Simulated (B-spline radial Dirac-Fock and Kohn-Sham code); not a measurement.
**Widths and yields of inner-shell holes in Ra⁷⁺**

System: radium as Ra⁷⁺ in the configuration [Xe] 4f14 5d10 6s2 6p1.

Calculated with a radial atomic solver, using independent-particle radiative and Coulomb Auger rates from relativistic LDA hole-state orbitals, with Dirac-Fock energies.

Partial widths are in eV. Coster-Kronig decay leaves a hole in the same principal shell; its rates are the weakest part of the model, often 1.5 to 2.5 times too large and more for N holes. Holes without an open Auger channel, or with an unreliable SCF state, are not listed.

| hole | radiative | Auger | Coster-Kronig | total | fluorescence yield | lifetime (fs) |
| --- | --- | --- | --- | --- | --- | --- |
| K (1s) | 75.8 | 1.92 | 0 | 77.8 | 0.975 | 0.00847 |
| L1 (2s) | 1.95 | 2.18 | 11.2 | 15.3 | 0.127 | 0.0430 |
| L2 (2p1/2) | 3.39 | 3.06 | 0.821 | 7.27 | 0.466 | 0.0906 |
| L3 (2p3/2) | 2.90 | 4.36 | 0 | 7.26 | 0.400 | 0.0907 |
| M1 (3s) | 0.0855 | 1.52 | 17.1 | 18.7 | 0.00457 | 0.0352 |
| M2 (3p1/2) | 0.0962 | 1.61 | 12.2 | 13.9 | 0.00693 | 0.0474 |
| M3 (3p3/2) | 0.106 | 2.17 | 7.70 | 9.98 | 0.0106 | 0.0660 |
| M4 (3d3/2) | 0.133 | 2.97 | 0.00527 | 3.11 | 0.0427 | 0.212 |
| M5 (3d5/2) | 0.124 | 3.16 | 0 | 3.28 | 0.0377 | 0.201 |
| N1 (4s) | 0.00421 | 0.347 | 8.92 | 9.28 | 0.000454 | 0.0710 |
| N2 (4p1/2) | 0.00593 | 0.354 | 12.1 | 12.5 | 0.000475 | 0.0528 |
| N3 (4p3/2) | 0.00421 | 0.396 | 5.30 | 5.70 | 0.000738 | 0.115 |
| N4 (4d3/2) | 0.00306 | 0.532 | 4.27 | 4.81 | ? | ? |
| N5 (4d5/2) | 0.00245 | 0.597 | 4.68 | 5.28 | 0.000463 | 0.125 |
| N6 (4f5/2) | 7.26e-05 | 0.0541 | 0 | 0.0541 | 0.00134 | 12.2 |
| N7 (4f7/2) | 6.67e-05 | 0.0507 | 0 | 0.0508 | 0.00131 | 13.0 |

Q: What are the fluorescence yield and the lifetime of the N4 (4d3/2) hole?

A: The yield is the radiative width over the total, 0.000637, and the lifetime is ħ/Γ = 0.137 fs.
